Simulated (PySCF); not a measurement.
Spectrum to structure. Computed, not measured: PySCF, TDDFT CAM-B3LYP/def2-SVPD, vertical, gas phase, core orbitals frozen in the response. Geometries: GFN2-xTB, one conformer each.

```
state  E (eV)  λ (nm)       f
   S1    4.93   251.4   0.017
   S2    5.66   219.1   0.047
   S3    6.09   203.7   0.032
   S4    6.17   201.1   0.060
   S5    6.42   193.3   0.117
   S6    6.47   191.8  0.0067
   S7    6.48   191.2   0.097
   S8    6.72   184.5   0.028
```

Triplets computed (Tamm–Dancoff): 4.01, 4.64, 4.89 eV.

Question: Which structure fits? All have the formula C4H5F3SSi.
A. `C(#C[Si@H](C(F)(F)F)S)C`
B. `C#CCS[SiH2]C(F)(F)F`
C. `FC(F)=C(F)S[C@H]1C[SiH2]1`

Answer: C. Its S1, at 4.93 eV, is the lowest among the candidates; the nearest of the others has S1 at 5.43 eV. S1 is HOMO→LUMO+1 (51%), HOMO→LUMO (34%). Löwdin shares by element: HOMO sulfur 40%, carbon 33% or more (atoms not listed hold the other 27%); LUMO silicon 35%, sulfur 12%, hydrogen 10% or more, carbon 9% or more (atoms not listed hold the other 34%). At the same level the other candidates give, for their lowest levels:
- `C#CCS[SiH2]C(F)(F)F`: 5.43 eV (f 0.001); 6.10 eV (f 0.026); 6.29 eV (f 0.002); 6.60 eV (f 0.005); 6.61 eV (f 0.025); T1 4.93 eV; HOMO -8.91, LUMO 0.29 eV
- `CC#C[Si@@H](S)C(F)(F)F`: 5.75 eV (f 0.003); 5.94 eV (f 0.008); 5.97 eV (f 0.013); 6.14 eV (f 0.004); 6.30 eV (f 0.026); T1 4.88 eV; HOMO -9.08, LUMO 0.20 eV

Shape of the structure used: `[F:1][C:2]([F:3])=[C:4]([F:5])[S:6][C@H:7]1[CH2:8][SiH2:9]1`: C2–C4–S6–C7 -31°, C4–S6–C7–C8 -135°.

Cost: 3 timed runs behind this (TDDFT CAM-B3LYP/def2-SVPD; inputs of 14 atoms) took 1.9 to 2.2 min of wall time each, on one thread of Arm Neoverse N1. The hosts were shared, so the times are rough.
